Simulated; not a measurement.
The gradient vanishes at this geometry of S(SiH3)2 (point group D3d).

```xyz
9

S      0.0000     0.0000     0.0000
Si     0.0000     0.0000     2.0980
H     -1.4029     0.0000     2.5751
H      0.7015    -1.2150     2.5751
H      0.7015     1.2150     2.5751
Si     0.0000     0.0000    -2.0980
H      1.4029     0.0000    -2.5751
H     -0.7015    -1.2150    -2.5751
H     -0.7015     1.2150    -2.5751
```
Charge 0, spin multiplicity 1.

Problem. A frequency calculation with PBE0/def2-TZVP, restricted as run follows. What does it show?

Solution. Saddle of order 3, 199i, 199i, 41i cm⁻¹. Harmonic wavenumbers (cm⁻¹): 199i, 199i, 41i, 391, 563, 563, 649, 666, 666, 908, 941, 941, 942, 942, 960, 2236, 2240, 2249, 2249, 2250, 2250. The lowest imaginary mode moves mainly S1, H4, H8, H5, H9. Stepping along it and relaxing lowers the energy by 26.2 kcal/mol: the bonds are kept, in a shape that is bent, 99° (that point against this one: sorted bond angles differing by up to 81°), and the point group is then C2v (minimum).
